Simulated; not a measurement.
`C[Si](F)(Cl)C#N` + H₂Se → `C[Si](F)(Cl)[SeH]` + `C#N` at 600 K and 1 bar (ligand exchange at the Si–C bond).

Calculated with an electronic-structure code (gas phase, PBE0-D4/def2-TZVP geometries, no zero-point term in ΔE). CCSD(T)/CBS is the MP2 limit (def2-TZVPP, def2-QZVPP) plus CCSD(T) − MP2 in def2-TZVPP, frozen cores. This one scheme is used for every species. For Se outer-core shells are correlated without core-valence functions, which leaves a few kJ/mol of doubt a bond. Scalar relativity is left out up to krypton. Each species was taken in one conformer, which may not be the lowest.

| species | CCSD(T)/CBS energy (Eh) | H − E (kJ/mol) | S (J/(mol·K)) |
| --- | --- | --- | --- |
| `C[Si](F)(Cl)C#N` | -981.39630 | 195.7 | 455.3 |
| H₂Se | -2401.89790 | 57.0 | 244.8 |
| `C[Si](F)(Cl)[SeH]` | -3289.98488 | 195.9 | 466.5 |
| `C#N` | -93.32098 | 64.3 | 228.4 |

H − E and S are ideal-gas, rigid-rotor, harmonic terms from PBE0-D4/def2-TZVP, for one conformer and one mirror image of each species. 1 Eh = 2625.50 kJ/mol, R = 8.31446 J/(mol·K).

Task: By hand: ΔE, ΔH, ΔS and ΔG.

Result: ΔE = (-3289.98488) + (-93.32098) − (-981.39630) − (-2401.89790) = -0.01166 Eh = -30.6 kJ/mol. Δ(H − E) = 195.9 + 64.3 − 195.7 − 57.0 = 7.5, so ΔH = -23.1 kJ/mol. ΔS = 466.5 + 228.4 − 455.3 − 244.8 = -5.2 J/(mol·K). ΔG = -23.1 − 600 × (-5.2)/1000 = -20.0 kJ/mol.

Task: By hand: the equilibrium constant, and the temperature at which ΔG would vanish if ΔH and ΔS stayed fixed.

Result: log₁₀ K = −ΔG/(RT ln 10) = 1.7. ΔG = 0 at ΔH/ΔS = 4442 K, far beyond where these terms or the molecules hold.

The number of gas molecules stays the same, so ΔS is small and ΔH decides. A doubt of 5 kJ/mol in ΔE shifts log₁₀ K by 0.4 here. Other conformers and mirror images would add mixing entropy, several J/(mol·K) or more a flexible species. These are equilibria of isolated gas molecules and say nothing of rates. Largest T1 diagnostic: 0.014 (customary marks: 0.02 for closed shells, 0.045 for open ones).

Wall-clock times of runs on species here (3 to 9 atoms): PBE0-D4/def2-TZVPP single point (4 runs), 0.3 to 7.5 s each on 2 to 4 threads; CCSD(T)/def2-QZVPP single point (2 runs), 3.6 to 7.5 s each on 2 threads; PBE0-D4/def2-TZVP relaxation (4 runs), 1.3 to 57 s each on 2 to 4 threads, plus one NVIDIA H100 GPU for one of the runs; PBE0-D4/def2-TZVP vibrational analysis (4 runs), 3.6 s to 5.4 min each on 2 to 4 threads, plus one NVIDIA H100 GPU for one of the runs. They ran on AMD EPYC 7R13 or Arm Neoverse N1 (where recorded). Some hosts and some GPUs were shared, and the program was a development build.
